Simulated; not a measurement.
Coulomb parameter of the 5f shell of neutral fermium in the model configuration [Rn] 5f12.5 7s1.5, as a second difference U = [E(n + 0.25) + E(n - 0.25) - 2 E(n)] / (0.25)^2 with all orbitals relaxed. "Bare": the charge of the atom changes with n. "Screened": the 7s shell takes up the change at fixed total charge, which measures U(5f,5f) + U(7s,7s) - 2 U(5f,7s). Method: scalar-relativistic Kohn-Sham, PBE, spin-unpolarised, spherical densities, point nucleus; computed with a radial shooting solver on a logarithmic mesh with Libxc functionals.

| case | configuration | E - E(n) (eV) |
|---|---|---|
| start | [Rn] 5f12.5 7s1.5 | 0.000 |
| bare +0.25 | [Rn] 5f12.75 7s1.5 | -0.325 |
| bare -0.25 | [Rn] 5f12.25 7s1.5 | 0.978 |
| screened +0.25 | [Rn] 5f12.75 7s1.25 | 0.346 |
| screened -0.25 | [Rn] 5f12.25 7s1.75 | -0.123 |

U(bare) = 10.444 eV, U(screened by 7s) = 3.564 eV, against the Slater integral F0(5f,5f) = 21.830 eV with frozen orbitals. The step up makes a negative ion, whose loosely bound charge lowers the bare value.

Run times: 5 timed runs behind this needed 0.21 to 1.2 s of wall time each (median 0.22 s), on one thread (processor not recorded).
